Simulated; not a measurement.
Reactions of Cl3H3O2Si2, SMILES `O[Si](O)(Cl)[SiH](Cl)Cl`.

Calculated with an electronic-structure code (gas phase, PBE0-D4/def2-TZVP geometries, no zero-point term in ΔE). CCSD(T)/CBS is the MP2 limit (def2-TZVPP, def2-QZVPP) plus CCSD(T) − MP2 in def2-TZVPP, frozen cores. This one scheme is used for every species. DFT in def2-TZVPP. Elements past krypton have def2 core potentials. For Ga, Ge, Sn outer-core shells are correlated without core-valence functions, which leaves a few kJ/mol of doubt a bond. Scalar relativity is left out up to krypton. Each species was taken in one conformer, which may not be the lowest.

```csv
reaction,HF/CBS(def2) (kJ/mol),B2PLYP (kJ/mol),CCSD(T)/CBS(def2) (kJ/mol)
`O[Si](O)(Cl)[SiH](Cl)Cl` + `[Cl][GeH2][GeH3]` → `O[Si](O)(Cl)[GeH2][Cl]` + `Cl[SiH](Cl)[GeH3]`,1,-2,-3
`O[Si](O)(Cl)[SiH](Cl)Cl` + `O[Si@H](Cl)[Si@H](F)Cl` → `O[SiH](Cl)[SiH](Cl)Cl` + `O[Si](O)(Cl)[SiH](F)Cl`,1,0,-1
`O[Si](O)(Cl)[SiH](Cl)Cl` + `CC=N` → `O[SiH](Cl)[SiH](Cl)Cl` + `C/C=N/O`,308,285,290
`O[Si](O)(Cl)[SiH](Cl)Cl` + `F[SiH2]Cl` → `O[Si](O)(Cl)[SiH](F)Cl` + `Cl[SiH2]Cl`,4,6,8
`O[Si](O)(Cl)[SiH](Cl)Cl` + `O[SiH](O)O` → `O[Si](O)(O)Cl` + `O[SiH](O)[SiH](Cl)Cl`,2,5,6
`O[Si](O)(Cl)[SiH](Cl)Cl` + `OC[SiH2]Cl` → `O[Si](O)(Cl)C[SiH2]Cl` + `O[SiH](Cl)Cl`,-265,-257,-262
`O[Si](O)(Cl)[SiH](Cl)Cl` + `C#C[SiH](F)Cl` → `C#C[SiH](Cl)Cl` + `O[Si](O)(Cl)[SiH](F)Cl`,9,9,10
`O[Si](O)(Cl)[SiH](Cl)Cl` + `C[O][SnH]([SH])[Cl]` → `O[Si](O)(Cl)[SiH2]Cl` + `C[O][Sn]([SH])([Cl])[Cl]`,1,8,9
`O[Si](O)(Cl)[SiH](Cl)Cl` + `[NH2][GaH][NH2]` → `O[SiH](O)[SiH](Cl)Cl` + `[NH2][Ga]([NH2])[Cl]`,-21,-11,-7
`O[Si](O)(Cl)[SiH](Cl)Cl` + `F[SiH](Cl)C[SiH3]` → `O[Si](O)(Cl)[SiH](F)Cl` + `[SiH3]C[SiH](Cl)Cl`,7,7,7
```

Largest T1 diagnostic: 0.013, for `C/C=N/O`.

Wall-clock times of runs on species here (5 to 13 atoms): PBE0-D4/def2-TZVPP single point (26 runs), 0.9 to 13 s each on 2 to 4 threads, plus one NVIDIA H100 GPU for 8 of the runs; PBE0-D4/def2-TZVP vibrational analysis (15 runs), 21 s to 4.8 min each on 2 to 4 threads. They ran on various AMD EPYC, Arm Neoverse and Intel Xeon processors (where recorded). Some hosts and some GPUs were shared, so the times are rough. The program was a development build.
